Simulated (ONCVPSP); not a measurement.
## Scattering properties, ONCV potential for Th (Z = 90)

ONCVPSP 4.0.1 input, shortened (lines: element, Z, core and valence counts, functional; n l f; lmax; l rc ep ncon nbas qcut; lloc lpopt rc5 dvloc0; l nproj debl; icmod fcfact rcfact), BLYP, scalar-relativistic:

```
  Th 90.00   13    5  -106131      upf
    1    0    2.00
    2    0    2.00
    2    1    6.00
    3    0    2.00
    3    1    6.00
    3    2   10.00
    4    0    2.00
    4    1    6.00
    4    2   10.00
    4    3   14.00
    5    0    2.00
    5    1    6.00
    5    2   10.00
    6    0    2.00
    6    1    6.00
    6    2    2.00
    7    0    1.75
    7    1    0.25
    3
    0    2.95    0.00    4    7    3.20
    1    3.50    0.00    3    6    5.00
    2    2.95    0.00    4    8    4.30
    3    3.40    0.02    4    7    3.60
    2    5    2.95    0.00
    0    2    0.70
    1    2    2.80
    2    0    3.10
    3    2    0.40
    3    4.50    1.15
```

In the f channel the program set the typed energies aside and used -0.144, 0.256 Ha.

The phase is arctan(r·R′/R) of the radial function R(r), unwrapped; energies in Ha, scanned from -3 to 5 Ha. A pole is an energy at which the radial function vanishes at the test radius. The pseudo phase is shifted by a multiple of π to meet the all-electron one at the reference energy, and phase errors are pseudo minus all-electron; the curves can meet again beyond the range given. Levels narrower than the energy grid can be missing from the lists of poles.

Question: For each channel, where are the poles, and over which energies does the pseudopotential scatter like the atom?

Answer:

| channel | radius (bohr) | reference energy (Ha) | poles, all-electron | poles, pseudo | unbroken range about the reference energy with phases within 0.05 rad | phase error 1 Ha above the reference energy (rad) |
| --- | --- | --- | --- | --- | --- | --- |
| s | 2.99 | -0.16 | -1.65, 1.38 | -1.65, 1.25, 3.42 | below 1.6 | -0.010 |
| p | 3.56 | -0.05 | -0.82, 1.19, 4.16 | -0.82, 1.17, 3.49 | below 1.8 | -0.003 |
| d | 2.99 | -0.12 | 0.45, 3.62 | 0.44, 3.10 | below 1.0 | -0.030 |
| f | 3.45 | -0.14 | -0.11, 1.43, 3.91 | -0.11, 1.47 | below 1.9 | +0.002 |

Phases in the d channel:

| E (Ha) | all-electron | pseudo |
| --- | --- | --- |
| -2.98 | 1.405 | 1.404 |
| -2.76 | 1.396 | 1.395 |
| -2.54 | 1.386 | 1.385 |
| -2.32 | 1.374 | 1.373 |
| -2.10 | 1.360 | 1.359 |
| -1.88 | 1.343 | 1.342 |
| -1.66 | 1.321 | 1.319 |
| -1.44 | 1.291 | 1.289 |
| -1.22 | 1.249 | 1.247 |
| -1.00 | 1.183 | 1.181 |
| -0.78 | 1.066 | 1.062 |
| -0.56 | 0.794 | 0.787 |
| -0.34 | -0.038 | -0.044 |
| -0.12 | -1.022 | -1.022 |
| 0.10 | -1.364 | -1.366 |
| 0.32 | -1.512 | -1.516 |
| 0.54 | -1.604 | -1.614 |
| 0.76 | -1.682 | -1.702 |
| 0.98 | -1.769 | -1.812 |
| 1.20 | -1.897 | -2.015 |
| 1.42 | -2.164 | -2.634 |
| 1.64 | -2.963 | -3.884 |
| 1.86 | -3.980 | -4.335 |
| 2.08 | -4.334 | -4.493 |
| 2.30 | -4.476 | -4.573 |
| 2.52 | -4.553 | -4.625 |
| 2.74 | -4.602 | -4.663 |
| 2.96 | -4.638 | -4.694 |
| 3.18 | -4.666 | -4.722 |
| 3.40 | -4.690 | -4.750 |
| 3.62 | -4.712 | -4.780 |
| 3.84 | -4.733 | -4.817 |
| 4.06 | -4.754 | -4.870 |
| 4.28 | -4.777 | -4.960 |
| 4.50 | -4.805 | -5.173 |
| 4.72 | -4.840 | -6.029 |
| 4.94 | -4.893 | -7.254 |

Timing: the ONCVPSP run behind this took 9.8 s of wall time on one thread (processor not recorded).
